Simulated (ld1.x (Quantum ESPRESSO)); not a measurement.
Logarithmic derivatives: molybdenum (Mo), ultrasoft

ld1.x (Quantum ESPRESSO) 7.5 input, shortened:

```
&input
   title='Mo', zed=42., rel=1, dft='PBE', iswitch=3,
   config='[Kr] 4d5 5s0 5p0'
 /
 &inputp
   pseudotype=3, tm=.true., lloc=-1, rcloc=1.25,
   nlcc=.true., rcore=1.35
 /
6
5S  1  0   0.00   0.00  2.10  2.45  0.0
5S  1  0   0.00   0.35  2.10  2.45  0.0
5P  2  1   0.00   0.00  2.50  3.20  0.0
5P  2  1   0.00  -0.10  2.50  3.20  0.0
4D  3  2   5.00   0.00  1.20  1.50  0.0
4D  3  2   0.00   0.75  1.20  1.50  0.0
 &test
   configts(1)='4d5 5s0 5p0'
 /
```

The phase is arctan(r·u′/u) with u = r·R(r), unwrapped; energies in Ry, scanned from -3 to 5 Ry. A pole is an energy at which the radial function vanishes at the test radius. The pseudo phase is shifted by a multiple of π to meet the all-electron one at the reference energy, and phase errors are pseudo minus all-electron; the curves can meet again beyond the range given. Levels narrower than the energy grid can be missing from the lists of poles.

**Question.** For each channel, where are the poles, and over which energies does the pseudopotential scatter like the atom?

**Answer.**

```tsv
channel	radius (bohr)	reference energy (Ry)	poles, all-electron	poles, pseudo	unbroken range about the reference energy with phases within 0.05 rad	phase error 1 Ry above the reference energy (rad)
s	3.51	-0.72	0.11, 4.81	0.11, 4.78	below 1.8	-0.000
p	3.51	-0.43	0.88	0.88, 4.03	below 2.1	-0.000
d	3.51	-0.77	-0.64, 2.40	-0.64, 2.41	the whole range	+0.000
```

Note: ghost state, extra bound levels that the all-electron valence spectrum of the same l lacks: p at -127.0 eV (s not tested). A true bound ghost makes a file unfit for plane-wave use. Its overlap operator is not positive definite in a basis up to 400 Ry (lowest eigenvalue s -0.10), so the file is unfit for use: the generalised eigenproblem breaks down once the basis is large enough, and its test numbers describe a broken file.

Phases in the p channel:

```tsv
E (Ry)	all-electron	pseudo
-3.00	1.388	1.382
-2.52	1.360	1.357
-2.04	1.323	1.321
-1.56	1.261	1.260
-1.08	1.126	1.126
-0.60	0.615	0.615
-0.12	-0.999	-0.999
0.36	-1.428	-1.429
0.84	-1.563	-1.564
1.32	-1.645	-1.649
1.80	-1.726	-1.742
2.28	-1.856	-1.950
2.76	-2.252	-3.564
3.24	-3.865	-4.507
3.72	-4.422	-4.659
4.20	-4.565	-4.737
4.68	-4.632	-4.810
```

Run time: the calculation behind this took 2.2 s (wall time) on one thread (processor not recorded).
